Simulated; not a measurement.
The numbers below are computed, except where a source is named.
Kinetic energies: the exact non-interacting value of the Kohn-Sham orbitals and orbital-free approximations, as 100 (|E| - |E exact|)/|E exact|, negative where the magnitude is too small. Species: Si2+ [Ne] 3s2; Re [Xe] 4f14 5d5 6s2; Au [Xe] 4f14 5d10 6s1; Bi [Hg] 6p3; K+ [Ar]. Code: a radial shooting solver on a logarithmic mesh with Libxc functionals. Model: non-relativistic Kohn-Sham, exchange-only PBE, spin-polarised, spherical densities, point nucleus. Every spin shell is full or empty, so the densities are truly spherical. Functionals are evaluated on that one density, not self-consistently.

| functional | Si2+ | Re | Au | Bi | K+ |
|---|---|---|---|---|---|
| exact (hartree) | 287.897 | 15783.7 | 17864.3 | 20094.2 | 598.823 |
| Thomas-Fermi | -7.57 | -4.75 | -4.65 | -4.55 | -6.99 |
| von Weizsacker | -36.44 | -63.79 | -64.44 | -65.04 | -42.46 |
| TF + vW | +55.99 | +31.46 | +30.91 | +30.41 | +50.55 |
| TF + vW/9 | -0.51 | -0.73 | -0.70 | -0.67 | -0.60 |
| TF + vW/5 | +5.14 | +2.49 | +2.47 | +2.44 | +4.52 |
| LC94 | +0.16 | -0.02 | +0.01 | +0.03 | +0.13 |
| APBEK | +0.29 | +0.01 | +0.04 | +0.05 | +0.25 |
| Perdew 92 | -0.50 | -0.72 | -0.69 | -0.66 | -0.58 |
| Thakkar | 0.00 | -0.79 | -0.79 | -0.78 | -0.15 |
| Pearson | -1.73 | -0.89 | -0.85 | -0.82 | -1.41 |
| LKT | +32.42 | +16.28 | +15.98 | +15.70 | +28.52 |
| PG1 | +26.38 | +12.70 | +12.45 | +12.23 | +22.95 |
| DePristo-Kress | +0.02 | -0.23 | -0.21 | -0.19 | +0.06 |
| Ernzerhof | +0.18 | -0.51 | -0.48 | -0.46 | -0.05 |

Cost: 5 timed runs behind this took 0.11 to 0.3 s of wall time each (median 0.27 s), on one thread (processor not recorded).
